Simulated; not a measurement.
Results of a calculation; reference values are marked as such.
Question: Coulomb parameter of the 4d shell of the silver ion Ag3+ in the model configuration [Kr] 4d7 5s1, as a second difference U = [E(n + 0.5) + E(n - 0.5) - 2 E(n)] / (0.5)^2 with all orbitals relaxed. "Bare": the charge of the atom changes with n. "Screened": the 5s shell takes up the change at fixed total charge, which measures U(4d,4d) + U(5s,5s) - 2 U(4d,5s). Code: a radial shooting solver on a logarithmic mesh with Libxc functionals. Model: scalar-relativistic Kohn-Sham, r2SCAN, spin-unpolarised, spherical densities, finite nucleus; meta-GGA in the generalised Kohn-Sham scheme; Fermi nuclear charge, rms radius 4.5454 fm. Estimate both.

Answer: U(bare) = 15.858 eV, U(screened by 5s) = 2.078 eV, against the Slater integral F0(4d,4d) = 20.275 eV with frozen orbitals.

Timing: 5 timed runs behind this took 0.11 to 0.16 s of wall time each (median 0.12 s), on one thread (processor not recorded).
